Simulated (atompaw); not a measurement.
Building the PAW (atompaw) potential for U (LDA (PW92), scalar-relativistic).

The input file (atompaw 4.2.0.5):

```
U 92
LDA-PW scalarrelativistic loggrid 2001 logderivrange -9 5 351
7 7 6 5 0 0
7 1 0
6 2 1
5 3 3
0 0 0
c
c
c
c
c
v
v
c
c
c
c
v
v
c
c
v
v
c
v
3
3.00 2.95 2.30 1.95
n
n
n
y
3.75
n
modrrkj vanderbiltortho besselshape
4 0.5 troulliermartins
2.45
3.00
3.00
3.00
1.30
1.55
1.55
3.00
PWSCFOUT
UPFDX 0.0125d0 UPFXMIN -7.d0 UPFZMESH 92.d0
END
```

Command:

```bash
atompaw < U.input > U.log
```

Resulting log (summary file):

```
Completed calculations for U (AE)

 Exchange-correlation type: LDA, Perdew-Wang correlation

 Radial integration grid is logarithmic
 r0 =   7.5405733E-05 h =   6.9373274E-03   n =      2001 rmax =   8.0000000E+01

 Scalar relativistic calculation

 AEatom converged in  35 iterations
   nz     =  92.00
   delta  =       3.052517668986E-14

 All Electron Orbital energies:
  n  l      occupancy      energy
  1  0      2.0000000E+00 -8.5276554E+03
  2  0      2.0000000E+00 -1.5945434E+03
  3  0      2.0000000E+00 -4.0256712E+02
  4  0      2.0000000E+00 -1.0252248E+02
  5  0      2.0000000E+00 -2.2812894E+01
  6  0      2.0000000E+00 -3.5346298E+00
  7  0      2.0000000E+00 -3.2324396E-01
  2  1      6.0000000E+00 -1.3243355E+03
  3  1      6.0000000E+00 -3.2761015E+02
  4  1      6.0000000E+00 -7.8047152E+01
  5  1      6.0000000E+00 -1.5226540E+01
  6  1      6.0000000E+00 -1.7177501E+00
  7  1      0.0000000E+00 -8.9876599E-02
  3  2      1.0000000E+01 -2.6271789E+02
  4  2      1.0000000E+01 -5.3480182E+01
  5  2      1.0000000E+01 -7.2766077E+00
  6  2      1.0000000E+00 -1.8155237E-01
  4  3      1.4000000E+01 -2.7420799E+01
  5  3      3.0000000E+00 -2.5635871E-01

 Total energy
   Total                    :   -55930.20680435890972

 ---
 Completed calculations for U (SC)

 Exchange-correlation type: LDA, Perdew-Wang correlation

 Radial integration grid is logarithmic
 r0 =   7.5405733E-05 h =   6.9373274E-03   n =      2001 rmax =   8.0000000E+01

 Scalar relativistic calculation

 SCatom converged in   4 iterations
   nz     =  92.00
   delta  =       2.793110923235E-15

 Valence Electron Orbital energies:
  n  l      occupancy      energy
   6  0      2.0000000E+00 -3.5346298E+00
   7  0      2.0000000E+00 -3.2324396E-01
   6  1      6.0000000E+00 -1.7177501E+00
   7  1      0.0000000E+00 -8.9876599E-02
   5  2      1.0000000E+01 -7.2766077E+00
   6  2      1.0000000E+00 -1.8155237E-01
   5  3      3.0000000E+00 -2.5635872E-01

 Total energy
   Total                    :   -55930.20680432682275
   Valence                  :    -1302.83782781905666

 PAW parameters:
       lmax =            3
         rc =    3.0061092232255393
        irc =         1528
   rc_shape =    2.9646874698965986
    rc_vloc =    2.3094759047747710
    rc_core =    1.9552515296159847
   Vloc: Norm-conserving Troullier-Martins with l= 4;e=   5.0000E-01
   Projector type: modified RKKJ projectors + Vanderbilt ortho.
   Bessel compensation charge shape zeroed at   2.9647E+00

 Number of basis functions     8
 No.   n  nodes  l      Energy         Cp coeff         Occ
  1    6    5    0   -0.3534630E+01 -0.1330692E+01  0.2000000E+01
  2    7    6    0   -0.3232440E+00 -0.1259638E+02  0.2000000E+01
  3    6    4    1   -0.1717750E+01  0.2687558E+02  0.6000000E+01
  4    7    5    1   -0.8987660E-01  0.2459530E+03  0.0000000E+00
  5    5    2    2   -0.7276608E+01 -0.4821489E-01  0.1000000E+02
  6    6    3    2   -0.1815524E+00 -0.1169586E+02  0.1000000E+01
  7    5    1    3   -0.2563587E+00  0.7525528E+00  0.3000000E+01
  8  999    2    3    0.3750000E+01  0.6682559E-02  0.0000000E+00

 Eigenvalues of overlap operator (in the basis of projectors):
    1        1.82327890E-02
    2        6.06302683E-01
    3        1.49405178E+00
    4        5.36455008E+00
    5        1.32697308E+01
    6        2.64641712E+01
    7        1.05765511E+02
    8        2.85122597E+04

 Orbital leakage outside PAW augmentation regions
   orb  is_core?  %out_of_sphere
   1 0    T           0.00
   2 0    T           0.00
   3 0    T           0.00
   4 0    T           0.00
   5 0    T           0.00
   6 0    F           0.54
   7 0    F          77.58
   2 1    T           0.00
   3 1    T           0.00
   4 1    T          -0.00
   5 1    T           0.00
   6 1    F           4.42
   7 1    F          95.24
   3 2    T           0.00
   4 2    T          -0.00
   5 2    F           0.00
   6 2    F          49.41
   4 3    T           0.00
   5 3    F           4.76

 Summary of PAW energies
   Total valence energy     :  -1302.83785898731412
   Smooth energy            :     -3.43755381642881
   One center               :  -1299.40030517088530
   Smooth kinetic           :    121.08116319575500
   Vloc energy              :   -103.89981929128371
   Smooth exch-corr         :    -23.92615921915396
   One-center xc            :   -892.09710039391098
```

Note: ghost state, extra bound levels that the all-electron valence spectrum of the same l lacks: p at -48.3 eV. A true bound ghost makes a file unfit for plane-wave use.

The run took about 27 s on one core of a shared server CPU.
